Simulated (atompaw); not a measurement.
# radium (Ra) PAW (atompaw): all-electron and pseudo phase curves

- Element: radium (Ra)
- Generator: atompaw 4.2.0.5
- Type: PAW
- Functional: PBE
- Relativity: scalar-relativistic
- Frozen core: [Xe] 4f14 5d10
- Valence charge: 10
- Reference configuration: 6s2 6p6 6d0 7s1.75 7p0 (charge +0.25)
- Partial waves: 6s (bound): rc 2.50 bohr; 7s (bound): rc 3.00 bohr; 6p (bound): rc 2.50 bohr; 7p (bound, empty): rc 3.00 bohr; 6d (bound, empty): rc 3.00 bohr; 6d channel at 1.7 Ry: rc 3.00 bohr
- Local potential: bessel scheme, radius 2.95 bohr
- Core correction: smooth core density matched at 1.65 bohr
- Augmentation charge: sinc compensation charge, radius 2.25 bohr; PAW radius 3.00 bohr; waves and projectors: custom rrkj gramschmidtortho

The phase is arctan(r·u′/u) with u = r·R(r), unwrapped; energies in Ry, scanned from -5 to 5 Ry. A pole is an energy at which the radial function vanishes at the test radius. The pseudo phase is shifted by a multiple of π to meet the all-electron one at the reference energy, and phase errors are pseudo minus all-electron; the curves can meet again beyond the range given. Levels narrower than the energy grid can be missing from the lists of poles.

**Question.** For each channel, where are the poles, and over which energies does the pseudopotential scatter like the atom?

**Answer.**

| channel | radius (bohr) | reference energy (Ry) | poles, all-electron | poles, pseudo | unbroken range about the reference energy with phases within 0.05 rad | phase error 1 Ry above the reference energy (rad) |
| --- | --- | --- | --- | --- | --- | --- |
| s | 3.02 | -0.32 | -2.52, 3.30 | -2.52, 2.87 | below 3.3 | -0.019 |
| p | 3.02 | -0.14 | -0.86 | -0.86, 4.87 | the whole range | -0.000 |
| d | 3.02 | -0.18 | 1.33 | 1.33 | below 3.7 | -0.000 |

Phases in the d channel:

```json
{"E (Ry)": "-5.00", "all-electron": "1.419", "pseudo": "1.415"}
{"E (Ry)": "-4.76", "all-electron": "1.412", "pseudo": "1.410"}
{"E (Ry)": "-4.52", "all-electron": "1.407", "pseudo": "1.405"}
{"E (Ry)": "-4.28", "all-electron": "1.401", "pseudo": "1.400"}
{"E (Ry)": "-4.04", "all-electron": "1.395", "pseudo": "1.394"}
{"E (Ry)": "-3.80", "all-electron": "1.389", "pseudo": "1.388"}
{"E (Ry)": "-3.56", "all-electron": "1.382", "pseudo": "1.381"}
{"E (Ry)": "-3.32", "all-electron": "1.374", "pseudo": "1.373"}
{"E (Ry)": "-3.08", "all-electron": "1.364", "pseudo": "1.364"}
{"E (Ry)": "-2.84", "all-electron": "1.354", "pseudo": "1.353"}
{"E (Ry)": "-2.60", "all-electron": "1.341", "pseudo": "1.341"}
{"E (Ry)": "-2.36", "all-electron": "1.327", "pseudo": "1.326"}
{"E (Ry)": "-2.12", "all-electron": "1.309", "pseudo": "1.308"}
{"E (Ry)": "-1.88", "all-electron": "1.287", "pseudo": "1.286"}
{"E (Ry)": "-1.64", "all-electron": "1.259", "pseudo": "1.258"}
{"E (Ry)": "-1.40", "all-electron": "1.221", "pseudo": "1.220"}
{"E (Ry)": "-1.16", "all-electron": "1.167", "pseudo": "1.167"}
{"E (Ry)": "-0.92", "all-electron": "1.084", "pseudo": "1.084"}
{"E (Ry)": "-0.68", "all-electron": "0.943", "pseudo": "0.942"}
{"E (Ry)": "-0.44", "all-electron": "0.657", "pseudo": "0.657"}
{"E (Ry)": "-0.20", "all-electron": "0.034", "pseudo": "0.034"}
{"E (Ry)": "0.04", "all-electron": "-0.736", "pseudo": "-0.736"}
{"E (Ry)": "0.28", "all-electron": "-1.141", "pseudo": "-1.141"}
{"E (Ry)": "0.52", "all-electron": "-1.331", "pseudo": "-1.331"}
{"E (Ry)": "0.76", "all-electron": "-1.436", "pseudo": "-1.436"}
{"E (Ry)": "1.00", "all-electron": "-1.505", "pseudo": "-1.505"}
{"E (Ry)": "1.24", "all-electron": "-1.554", "pseudo": "-1.554"}
{"E (Ry)": "1.48", "all-electron": "-1.594", "pseudo": "-1.594"}
{"E (Ry)": "1.72", "all-electron": "-1.628", "pseudo": "-1.628"}
{"E (Ry)": "1.96", "all-electron": "-1.659", "pseudo": "-1.660"}
{"E (Ry)": "2.20", "all-electron": "-1.691", "pseudo": "-1.691"}
{"E (Ry)": "2.44", "all-electron": "-1.725", "pseudo": "-1.725"}
{"E (Ry)": "2.68", "all-electron": "-1.763", "pseudo": "-1.764"}
{"E (Ry)": "2.92", "all-electron": "-1.811", "pseudo": "-1.813"}
{"E (Ry)": "3.16", "all-electron": "-1.874", "pseudo": "-1.880"}
{"E (Ry)": "3.40", "all-electron": "-1.966", "pseudo": "-1.980"}
{"E (Ry)": "3.64", "all-electron": "-2.119", "pseudo": "-2.154"}
{"E (Ry)": "3.88", "all-electron": "-2.409", "pseudo": "-2.507"}
{"E (Ry)": "4.12", "all-electron": "-2.986", "pseudo": "-3.206"}
{"E (Ry)": "4.36", "all-electron": "-3.688", "pseudo": "-3.879"}
{"E (Ry)": "4.60", "all-electron": "-4.098", "pseudo": "-4.211"}
{"E (Ry)": "4.84", "all-electron": "-4.300", "pseudo": "-4.375"}
```

The atompaw run behind this took 14 s of wall time on one thread (processor not recorded).
